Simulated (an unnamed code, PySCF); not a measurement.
Another site gives an ion 44641.28 eV lower (`O=[CH][GeH3]`) at the level PBE-D3(BJ)/def2-TZVP // TPSSh-D3(BJ)/def2-TZVP (PySCF).

Cartesian coordinates (Å):
SMILES: CSC=O
```xyz
8

C     -1.1901    -0.0508    -0.2548
S      0.2598    -1.1338    -0.2113
C      1.4973     0.0125     0.3090
O      1.3375     1.1836     0.5497
H     -1.5863    -0.0210    -1.2681
H     -0.8563     0.9408     0.0541
H     -1.9427    -0.4314     0.4333
H      2.4751    -0.4916     0.3910
```
Charge 0, multiplicity 1.

The numbers are results of frozen-core CCSD(T)/cc-pVTZ // TPSSh-D3(BJ)/def2-TZVP run with the unnamed code, not measurements.

```
Property                        Value
----------------------  -------------
HF energy               -550.52277 Ha
MP2 correlation energy    -0.74422 Ha
```

### Question
Estimate the CCSD correlation energy, the (T) correction, the total energy and the T1 diagnostic.

### Answer

```yaml
CCSD correlation energy: -0.77225 Ha
"(T) correction": -0.03627 Ha
CCSD(T) total energy: -551.33130 Ha
T1 diagnostic: 0.016
```
